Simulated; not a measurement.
O2+, configuration 1s1.5 2s2 2p2 3s0.5 (fractional occupations, a model configuration).

All-electron calculation, scalar-relativistic Kohn-Sham, PBE, spin-polarised, spherical densities, point nucleus; open shells are filled with parallel spins first. Program: a radial shooting solver on a logarithmic mesh with Libxc functionals.

Energy parts (eV):
total: -1714.748
kinetic: 1713.683
electron-nucleus: -3868.642
Hartree: 613.488
exchange-correlation: -173.278

Orbitals (lengths in bohr, moments of r in powers of bohr; r(max) is where P^2 peaks):
| orbital | occ. | eigenvalue (eV) | <r^4> | <1/r> | r(max) |
|---|---|---|---|---|---|
| 1s up | 1 | -605.4404 | 0.006799 | 7.781 | 0.1272 |
| 1s down | 0.5 | -589.6001 | 0.006964 | 7.745 | 0.1277 |
| 2s up | 1 | -68.9739 | 2.161 | 1.517 | 0.7859 |
| 2s down | 1 | -63.1904 | 2.456 | 1.469 | 0.8023 |
| 2p up | 2 | -54.5856 | 2.119 | 1.448 | 0.6735 |
| 2p down | 0 | -48.4172 | 2.594 | 1.391 | 0.6988 |
| 3s up | 0.5 | -17.4350 | 144.0 | 0.4734 | 2.619 |
| 3p up | 0 | -14.2238 | 203.0 | 0.4303 | 2.793 |
| 3d up | 0 | -10.1090 | 314.9 | 0.3527 | 2.875 |

The highest occupied level is 3s up at -17.435 eV. The configuration is held as typed, so some empty levels lie below it. Summed over all electrons, <r^2> = 9.212 bohr^2, which gives a Langevin (diamagnetic) susceptibility term of -7.3 x 10^-6 cm^3/mol. Spin moment in Bohr magnetons: 3. The density falls to 0.001 e/bohr^3 at r = 3.47 bohr.

Time and hardware: the calculation behind this took 0.1 s on one thread (processor not recorded).
